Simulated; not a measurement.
Energy profile

The step: CH₆AlN ([CH3][AlH][NH2]) + AsH₃ → CH₇AlAsN ([CH3][Al]([NH2])[AsH2]) + H₂; bonds formed: Al1–As6, H2–H5; bonds broken: Al1–H2, H5–As6 (atoms numbered as in the saddle structure below).

| atom | x (Å) | y (Å) | z (Å) |
| --- | --- | --- | --- |
| Al1 | -0.2908 | 0.2918 | 0.1648 |
| H2 | -1.7071 | 0.5998 | -0.7665 |
| C3 | 1.1814 | 1.4358 | -0.3740 |
| N4 | -0.7488 | -0.1567 | 1.8164 |
| H5 | -1.2478 | -0.2889 | -1.1655 |
| As6 | -0.1656 | -1.8050 | -1.6096 |
| H7 | 1.2408 | 1.5091 | -1.4632 |
| H8 | 2.1364 | 1.0357 | -0.0206 |
| H9 | 1.0775 | 2.4482 | 0.0249 |
| H10 | -0.1039 | -0.1313 | 2.5895 |
| H11 | -1.5883 | -0.6433 | 2.0831 |
| H12 | -0.8616 | -2.6445 | -0.5473 |
| H13 | 1.0779 | -1.6508 | -0.7319 |

Electronic energies by CCSD(T) at an estimated basis limit (MP2 extrapolated from triple and quadruple zeta, plus CCSD(T) − MP2 in triple zeta), on PBE0-D4/def2-TZVP structures; CH9AlAsN, closed shell; no counterpoise correction. Program: an electronic-structure code. Basis: def2-TZVPP and def2-QZVPP. Cores are frozen in the correlated methods. Filled d shells of the heavier atoms are correlated. The def2 sets are not built for correlating such inner shells, so the correlated values are less sure here. Extrapolation: Hartree–Fock as exp(−7.88 √X), correlation as X^−2.97.

Give the profile in eV, counted from the separated reactants. (An estimate is asked for; the value comes from the calculation.)

By the calculation:
```csv
point,eV
"separated: CH6AlN (linked as [CH3][AlH][NH2]; Al1, H2, C3, N4, H7, H8, H9, H10, H11; singlet) + AsH3 (H5, As6, H12, H13; singlet)",0.000
start structure,-0.104
saddle,0.972
end structure,-0.511
"separated: CH7AlAsN (linked as [CH3][Al]([NH2])[AsH2]; Al1, C3, N4, As6, H7, H8, H9, H10, H11, H12, H13; singlet) + H2 (H2, H5; singlet)",-0.474
```

No T1 diagnostic of these runs exceeds 0.013.

For scale, one of the runs: CCSD(T)/def2-TZVPP, 278 basis functions, launched by `dft run in.yaml --threads 8 --pin off --events-out ev --progress --plain --max-ram 19148MiB`. Time: 100 s of wall clock on 8 CPU threads of an AMD EPYC 7B13; the host was shared. Peak host memory: 7.7 GiB.
